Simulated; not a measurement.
BeMe(NMe2) (C3H9BeN) was relaxed with PBE-D4 (def2-SVP) in these states: charge +1 doublet, neutral singlet. The geometries follow in no particular order.

A:

```csv
atom,x (Å),y (Å),z (Å)
Be1,0.3659,-0.6684,0.5850
C2,1.0261,-1.8408,1.5966
H3,0.3940,-2.0642,2.4834
H4,2.0251,-1.5405,1.9845
H5,1.1841,-2.8064,1.0663
N6,-0.2210,0.3890,-0.3342
C7,0.0406,1.8085,-0.1914
C8,-1.1014,0.0851,-1.4462
H9,0.5236,2.2411,-1.1022
H10,0.7174,2.0070,0.6660
H11,-0.8961,2.3935,-0.0168
H12,-1.2802,-1.0076,-1.5287
H13,-2.0996,0.5771,-1.3392
H14,-0.6785,0.4267,-2.4232
```

B:

```xyz
14

Be   -0.050    0.781    0.646
C    -0.136    2.046    1.689
H    -1.165    2.465    1.763
H     0.527    2.887    1.384
H     0.165    1.760    2.722
N     0.033   -0.479   -0.395
C     0.317   -0.271   -1.789
C    -0.178   -1.828    0.057
H     1.228   -0.846   -2.087
H     0.459    0.799   -2.027
H    -0.508   -0.689   -2.417
H    -0.389   -1.873    1.141
H    -1.019   -2.298   -0.510
H     0.716   -2.457   -0.177
```

**Question.** Judge from the bond lengths which geometry belongs to which state (an estimate).

**Answer.** A is the neutral singlet (Be1–N6 1.519 Å, Be1–C2 1.683 Å, N6–C7 1.451 Å); B is the charge +1 doublet (Be1–N6 1.636 Å, Be1–C2 1.642 Å, N6–C7 1.438 Å).

Run times: of two timed runs behind this (PBE-D4/def2-SVP relaxation; inputs of 14 atoms), the shorter took 12 s of wall time and the longer 19 s, on 2 threads of Arm Neoverse N1. Launch command: `dft run in.yaml --threads 2 --pin off --events-out ev --progress --plain --max-ram 4352MiB`. The hosts were shared, and the program was a development build.
